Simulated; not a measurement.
`C[CH2][Al]([F])[F]` and `C[CH2][Ga]([F])[F]` differ in one element.

PBE0-D4/def2-TZVP geometries, multiplicity 1. Each molecule was computed in one conformer, which needn't be the lowest.

Scalar relativity is left out up to krypton.

```csv
property,`C[CH2][Al]([F])[F]`
size of the dipole moment (PBE/def2-TZVPP) / D,2.32
size of the dipole moment (B3LYP/def2-TZVPP) / D,2.34
HOMO energy (PBE0/def2-TZVPP) / eV,-8.50
HOMO energy (ωB97M-V/def2-TZVPP) / eV,-10.75
HOMO energy (B3LYP/def2-TZVPP) / eV,-8.31
HOMO–LUMO gap (B3LYP/def2-TZVPP) / eV,7.45
```

(1) What does the change do to each property? (An estimate is asked.)

## Answers

(1) Computed: 
```
                                        property  `C[CH2][Ga]([F])[F]`  shift
  size of the dipole moment (PBE/def2-TZVPP) / D                  3.66   1.34
size of the dipole moment (B3LYP/def2-TZVPP) / D                  3.79   1.45
              HOMO energy (PBE0/def2-TZVPP) / eV                 -8.90  -0.40
           HOMO energy (ωB97M-V/def2-TZVPP) / eV                -11.13  -0.38
             HOMO energy (B3LYP/def2-TZVPP) / eV                 -8.72  -0.41
           HOMO–LUMO gap (B3LYP/def2-TZVPP) / eV                  7.61   0.16
```

With PBE0 the HOMO falls by 0.40 eV and the LUMO falls by 0.21 eV, so the gap widens by about 0.19 eV. PBE moves the HOMO by -0.37 eV and ωB97M-V by -0.38 eV. Dipoles are sizes alone; their direction can turn.

B3LYP here is the variant with VWN-RPA as its local correlation; programs differ in this.

Positive LUMOs are unbound, so they and the gaps depend on the basis.

Wall-clock times of runs on species here (10 atoms): PBE0-D4/def2-TZVPP single point (2 runs), 1.9 to 3.1 s each; B97M-V/def2-TZVPP single point (2 runs), 6.5 to 11 s each; wB97M-V/def2-TZVPP single point (2 runs), 7.5 to 12 s each; PBE0-D4/def2-TZVP relaxation (2 runs), 14 to 52 s each; PBE0-D4/def2-TZVP vibrational analysis (2 runs), 89 s to 2.6 min each. They ran on 4 threads of Arm Neoverse V1 or Arm Neoverse V2. The hosts were shared with other jobs. The program was a development build.
